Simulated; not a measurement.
Isolated molecules relaxed with PBE0-D4/def2-TZVP; ΔE leaves out vibrations. CCSD(T)/CBS adds triple-zeta CCSD(T) − MP2 to the extrapolated MP2 energy (def2 sets, frozen cores). DFT in def2-TZVPP. B3LYP here is the variant with VWN-RPA as its local correlation; programs differ in this. HSE06 is defined as in plane-wave codes. Elements past krypton have def2 core potentials. For Br, Sn outer-core shells are correlated without core-valence functions, which leaves a few kJ/mol of doubt a bond. Scalar relativity is left out up to krypton. Each species was taken in one conformer, which may not be the lowest.

Reaction (formal exchange of groups at the Sn–O bond): `[SiH3][O][Sn][Br]` + `FCS` → `[F][Sn][Br]` + `[SiH3]OCS`

Task: Is it downhill or uphill in electronic energy at CCSD(T)/CBS, and by how much? (Estimate.)

Result: The calculation gave: Downhill: ΔE = -6.2 kJ/mol.

Task: What do these levels give: r2SCAN-D4, B97M-V, B3LYP-D4, r2SCAN0-D4, HSE06-D4, CAM-B3LYP-D4, PBE, CCSD(T)/def2-SVP, HF/def2-TZVPP, CCSD(T)/def2-TZVPP, HF/CBS(def2), MP2/CBS(def2)? (Estimate.)

Result: The calculation gave: r2SCAN-D4 -8.7, B97M-V -9.3, B3LYP-D4 -8.2, r2SCAN0-D4 -7.5, HSE06-D4 -8.6, CAM-B3LYP-D4 -9.7, PBE -13.3, CCSD(T)/def2-SVP -5.4, HF/def2-TZVPP -5.5, CCSD(T)/def2-TZVPP -3.1, HF/CBS(def2) -8.0, MP2/CBS(def2) -6.5 kJ/mol.

Task: What do rigid-rotor, harmonic-oscillator terms from PBE0-D4/def2-TZVP frequencies (298.15 K, 1 bar) make of the CCSD(T)/CBS value? (Estimate.)

Result: Computed: ΔZPE = -0.4 kJ/mol, ΔH = -6.8 kJ/mol, ΔS = 8 J/(mol·K), ΔG = -9.1 kJ/mol. Modes under 50 cm⁻¹ make the entropy rough.

Largest T1 diagnostic among the species: 0.014.

The D4 term adds +4.0 kJ/mol with B3LYP and +2.0 kJ/mol with PBE0; it sums over pairs of atoms, weighted by their polarisabilities, and B3LYP, whose exchange is more repulsive, gets the larger term. Leaving LDA and LC-ωPBE aside and taking each functional with its dispersion term where it has one, the values, not all of them listed here, spread over 9.7 kJ/mol, from revPBE-D4 to BHLYP-D4. From BLYP to BHLYP (50 % exact exchange), in def2-TZVPP and without D4, ΔE moves by +4.3 kJ/mol.

Wall times of runs on species here (3 to 10 atoms): revPBE-D4/def2-TZVPP single point (4 runs), 1.1 to 2 s each; LC-wPBE/def2-TZVPP single point (3 runs), 1.4 to 2.8 s each; CCSD(T)/def2-SVP single point (4 runs), 0.75 to 7 s each; r2SCAN-D4/def2-TZVPP single point (4 runs), 2.8 to 5.5 s each; B97M-V/def2-TZVPP single point (4 runs), 4.4 to 9 s each; PBE0-D4/def2-TZVP vibrational analysis (4 runs), 24 s to 2 min each. They ran on 2 to 4 threads of Arm Neoverse V1 or Intel Xeon Platinum 8581C (where recorded). Some hosts were shared, so the times are rough. The program was a development build.
